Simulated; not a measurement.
Results of a calculation; reference values are marked as such.
Species: neutral ruthenium. Configuration: [Kr] 5s(up 0.5, down 0.5) 4d(up 4, down 3) (fractional occupations, a model configuration).

Code: a radial shooting solver on a logarithmic mesh with Libxc functionals. Model: scalar-relativistic Kohn-Sham, BLYP, spin-polarised, spherical densities, finite nucleus; Fermi nuclear charge, rms radius 4.4809 fm.

Energy parts (eV):
| part | energy |
|---|---|
| total | -123301.236 |
| kinetic | 127506.639 |
| electron-nucleus | -297419.864 |
| Hartree | 50256.240 |
| exchange-correlation | -3644.251 |

Orbitals (lengths in bohr, moments of r in powers of bohr; r(max) is where P^2 peaks):
[
 {"orbital": "1s up", "occ.": "1", "eigenvalue (eV)": "-21940.68", "<r^2>": "0.001510", "r(max)": "0.02172", "<r^4>": "5.908e-06"},
 {"orbital": "1s down", "occ.": "1", "eigenvalue (eV)": "-21940.69", "<r^2>": "0.001510", "r(max)": "0.02172", "<r^4>": "5.908e-06"},
 {"orbital": "2s up", "occ.": "1", "eigenvalue (eV)": "-3154.655", "<r^2>": "0.02501", "r(max)": "0.1229", "<r^4>": "0.001076"},
 {"orbital": "2s down", "occ.": "1", "eigenvalue (eV)": "-3154.523", "<r^2>": "0.02501", "r(max)": "0.1229", "<r^4>": "0.001076"},
 {"orbital": "2p up", "occ.": "3", "eigenvalue (eV)": "-2825.726", "<r^2>": "0.01968", "r(max)": "0.09822", "<r^4>": "0.0007704"},
 {"orbital": "2p down", "occ.": "3", "eigenvalue (eV)": "-2825.627", "<r^2>": "0.01968", "r(max)": "0.09822", "<r^4>": "0.0007704"},
 {"orbital": "3s up", "occ.": "1", "eigenvalue (eV)": "-555.1928", "<r^2>": "0.1858", "r(max)": "0.3616", "<r^4>": "0.05321"},
 {"orbital": "3s down", "occ.": "1", "eigenvalue (eV)": "-555.1237", "<r^2>": "0.1858", "r(max)": "0.3616", "<r^4>": "0.05319"},
 {"orbital": "3p up", "occ.": "3", "eigenvalue (eV)": "-447.1275", "<r^2>": "0.1890", "r(max)": "0.3548", "<r^4>": "0.05790"},
 {"orbital": "3p down", "occ.": "3", "eigenvalue (eV)": "-447.0494", "<r^2>": "0.1889", "r(max)": "0.3549", "<r^4>": "0.05787"},
 {"orbital": "3d up", "occ.": "5", "eigenvalue (eV)": "-273.1380", "<r^2>": "0.1768", "r(max)": "0.3009", "<r^4>": "0.05969"},
 {"orbital": "3d down", "occ.": "5", "eigenvalue (eV)": "-273.0177", "<r^2>": "0.1768", "r(max)": "0.3009", "<r^4>": "0.05962"},
 {"orbital": "4s up", "occ.": "1", "eigenvalue (eV)": "-76.5600", "<r^2>": "1.176", "r(max)": "0.9139", "<r^4>": "2.097"},
 {"orbital": "4s down", "occ.": "1", "eigenvalue (eV)": "-75.9496", "<r^2>": "1.174", "r(max)": "0.9131", "<r^4>": "2.093"},
 {"orbital": "4p up", "occ.": "3", "eigenvalue (eV)": "-46.5946", "<r^2>": "1.461", "r(max)": "0.9820", "<r^4>": "3.417"},
 {"orbital": "4p down", "occ.": "3", "eigenvalue (eV)": "-45.9504", "<r^2>": "1.460", "r(max)": "0.9811", "<r^4>": "3.421"},
 {"orbital": "4d up", "occ.": "4", "eigenvalue (eV)": "-5.3632", "<r^2>": "3.612", "r(max)": "1.213", "<r^4>": "30.83"},
 {"orbital": "4d down", "occ.": "3", "eigenvalue (eV)": "-4.7808", "<r^2>": "3.762", "r(max)": "1.214", "<r^4>": "34.64"},
 {"orbital": "5s up", "occ.": "0.5", "eigenvalue (eV)": "-4.3339", "<r^2>": "13.12", "r(max)": "2.717", "<r^4>": "296.1"},
 {"orbital": "5s down", "occ.": "0.5", "eigenvalue (eV)": "-4.1385", "<r^2>": "13.58", "r(max)": "2.752", "<r^4>": "318.7"}
]

The highest occupied level is 5s down at -4.139 eV. The density falls to 0.001 e/bohr^3 at r = 4.52 bohr. The spin density at the nucleus is -0.3706 e/bohr^3 (1s -0.0094, 2s -0.2400, 3s 0.1197, 4s -0.5687, 5s 0.3278). Spin moment in Bohr magnetons: 1.

The run behind this took 0.24 s of wall time on one thread (processor not recorded).
